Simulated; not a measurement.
Reactions of C2H2OTe, SMILES `O=C=C[TeH]`.

Calculated with an electronic-structure code (gas phase, PBE0-D4/def2-TZVP geometries, no zero-point term in ΔE). CBS: MP2 limit from def2 TZ/QZ plus the TZ coupled-cluster correction, frozen cores. This one scheme is used for every species. Functionals use def2-TZVPP. def2 core potentials past Kr. For Te outer-core shells are correlated without core-valence functions, which leaves a few kJ/mol of doubt a bond. One conformer a species, not always the lowest.

```csv
reaction,CCSD(T)/CBS(def2) (kJ/mol)
`O=C=C[TeH]` + `O[SiH](O)S` → `O[Si](O)(S)[TeH]` + `C=C=O`,?
`O=C=C[TeH]` + `[CH3][AlH2]` → `[CH3][AlH][TeH]` + `C=C=O`,-154
`O=C=C[TeH]` + `OCF` → `OC(F)[TeH]` + `C=C=O`,23
`O=C=C[TeH]` + H₂ → H₂Te + `C=C=O`,-39
```

Problem. Fill in the missing values. (Estimate.)

Solution. Computed: `O=C=C[TeH]` + `O[SiH](O)S` → `O[Si](O)(S)[TeH]` + `C=C=O`: -84.8 kJ/mol.

Largest T1 diagnostic: 0.016, for `C=C=O`.

Wall times of runs on species here: PBE0-D4/def2-TZVP vibrational analysis (10 runs), 0.15 s to 3.5 min each. They ran on 2 to 4 threads of various AMD EPYC and Arm Neoverse processors (where recorded). Some shared hosts; development build.
